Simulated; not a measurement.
Relaxation path of [H3Si2]+ (intended: bonds Si1–Si2, Si1–H3, Si2–H4, Si2–H5) (torsions set: H3-Si1-Si2-H4 = -60 deg). Calculation: PBE/def2-TZVP, restricted.

```xyz
5

Si     1.3937    -0.9177     0.3558
Si    -0.6417     0.1485     0.1434
H      2.2994     0.1563    -0.1738
H     -1.5766     1.2548     0.4474
H     -1.4749    -0.6419    -0.7728
```
Charge +1, spin multiplicity 1.

Energy above the end point at the optimiser's evaluations (trial steps that it rejected included):

(evaluation, kcal/mol): (1, 16.60); (2, 10.14); (4, 7.11); (5, 7.83); (7, 6.68); (8, 6.25); (10, 3.38); (11, 1.10); (13, 0.02); (14, 0.01); (16, 0.00); (17, 0.00)

Distances along the way (Å):

```tsv
evaluation	Si2–H3
1	2.96
4	2.76
7	2.62
10	2.09
13	1.73
17	1.73
```

Outcome: it rearranges (formed Si2–H3); minimum (Cs).
